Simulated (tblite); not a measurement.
C₃H₁₁AlO, charge -1, doublet, at the geometry of the source list (GFN-xTB shapes and energies of metal compounds can be far from the true ones) (a state made from the parent by changing its charge; the spin is typed, not shown lowest); GFN1-xTB with ALPB(water) (tblite).

tblite was given this input:
```
$ tblite run mol.xyz --method gfn1 --charge -1 --spin 1 --alpb water --json tblite.json --no-restart

# file mol.xyz
16

Al     0.10960000    -0.11830000    -0.09920000
C      1.11410000     1.39920000    -0.95560000
H      1.80290000     1.01080000    -1.71340000
H      1.74210000     1.95750000    -0.25210000
H      0.49810000     2.14440000    -1.47530000
C      1.07960000    -1.12560000     1.33950000
H      1.43320000    -0.50290000     2.17090000
H      1.97280000    -1.62070000     0.94490000
H      0.47390000    -1.92070000     1.78840000
C     -1.33550000    -1.05110000    -1.13940000
H     -1.96270000    -0.38920000    -1.75070000
H     -2.02020000    -1.64000000    -0.51910000
H     -0.89510000    -1.76390000    -1.84420000
O     -1.12560000     0.94590000     1.03830000
H     -2.07790000     0.97520000     0.91980000
H     -0.80930000     1.69930000     1.54730000
```

### Question
Write the output that tblite gives for this input, abridged.

### Answer

```
xTB calculator
 | screened Coulomb repulsion
 | Coulomb electrostatics
 |  * isotropic Klopman-Ohno-Mataga-Nishimoto electrostatics
 |  * onsite third-order electrostatics
 | DFT-D3(BJ) dispersion correction
 | Interactions (3)
 | [1] alpb/gbsa reaction field model
 | [2] cds contribution to solvation
 | [3] empirical free energy shift and standard state/solvent correction

halogen bonding energy    0.0000000000000E+00 Eh
repulsion energy          1.9781281542191E-01 Eh
dispersion energy        -5.0479382166134E-03 Eh
interaction energy        1.9699190199624E-03 Eh
number of electrons       3.3000000000000E+01 e
integral cutoff           4.0000000000000E+01 bohr

------------------------------------------------------------
  cycle        total energy    energy error   density error
------------------------------------------------------------
      1     -18.38911335204  -1.8583848E+01   5.5298613E-01
      2     -18.41162597266  -2.2512621E-02   3.1417252E-01
      3     -18.41276970437  -1.1437317E-03   3.7285849E-02
      4     -18.41352930702  -7.5960265E-04   1.5376189E-02
      5     -18.41464780401  -1.1184970E-03   1.3256533E-03
      6     -18.41465072658  -2.9225755E-06   3.7344110E-04
      7     -18.41465092513  -1.9854635E-07   1.4312982E-04
      8     -18.41465095022  -2.5091961E-08   1.3100167E-05
------------------------------------------------------------

electronic energy        -1.8609385746446E+01 Eh
total energy             -1.8414650950221E+01 Eh

Post processing:
 | Mayer-Wiberg bond orders

[Info] JSON dump of results written to 'tblite.json'
```
